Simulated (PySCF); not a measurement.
Species: C5H4OS.
Atom-mapped SMILES: `[S:1]=[CH:2][c:3]1[cH:4][cH:5][cH:6][o:7]1` (hydrogens: H8 on C2; H9 on C4; H10 on C5; H11 on C6)

Method: PySCF, PBE0-D3(BJ)/def2-SVP geometry optimisation, gas phase; density fitting, grid level 2; the optimiser is geomeTRIC in internal coordinates, started from a GFN2-xTB structure.

Step 0: E = -18110.7175 eV
```
atom  x, y, z in Å  |  force x, y, z in eV/Å
S1      2.9247    1.1342    0.5366    0.173   0.075   0.036
C2      2.0098   -0.1222    0.0417    0.310   0.437   0.170
C3      0.5964   -0.1009   -0.0129   -0.404   0.340   0.109
C4     -0.3167    0.8919    0.3069    0.185  -0.584  -0.206
C5     -1.5870    0.3542    0.0563    0.195  -0.284  -0.094
C6     -1.3733   -0.9209   -0.3965    0.058   0.226   0.084
O7     -0.0726   -1.2037   -0.4418    0.044  -0.054  -0.018
H8      2.4870   -1.0458   -0.2722    0.097  -0.512  -0.181
H9     -0.0737    1.8686    0.6715    0.240   0.570   0.217
H10    -2.5332    0.8363    0.1894   -0.618   0.262   0.068
H11    -2.0560   -1.6890   -0.7051   -0.280  -0.476  -0.185
```

Problem. Estimate the geometry and energy of step 1. (The exact step hangs on the optimiser's Hessian estimate; all steps are aligned on step 0, rigid shifts and turns removed.)

Solution. E = -18110.7593 eV, largest force 0.179 eV/Å
```
atom  x, y, z in Å  |  force x, y, z in eV/Å
S1      3.0162    1.0907    0.5264   -0.024   0.039   0.013
C2      2.0227   -0.1083    0.0471    0.018  -0.102  -0.036
C3      0.5945   -0.0572    0.0030    0.065  -0.108  -0.038
C4     -0.3364    0.9117    0.3127    0.044   0.161   0.062
C5     -1.6067    0.3487    0.0533   -0.107   0.091   0.029
C6     -1.3661   -0.9236   -0.3970    0.017  -0.119  -0.042
O7     -0.0553   -1.1766   -0.4310   -0.022   0.022   0.006
H8      2.4323   -1.0779   -0.2872   -0.043   0.058   0.020
H9     -0.0923    1.9063    0.6836   -0.023  -0.051  -0.020
H10    -2.5805    0.8195    0.1815    0.043  -0.036  -0.013
H11    -2.0230   -1.7309   -0.7183    0.033   0.044   0.018
```

The energy changes by -0.0418 eV. The first-order estimate −F·Δx gives -0.0920 eV and the mean of the old and new forces, exact on a quadratic surface, -0.0411 eV. The step makes an angle of 70° with the force vector and moves no atom by more than 0.102 Å.

What follows is the cost of the whole optimisation. Time: 44 s wall; peak memory 0.62 GiB. Hardware: one thread of an Arm Neoverse V1, no GPU, shared host.
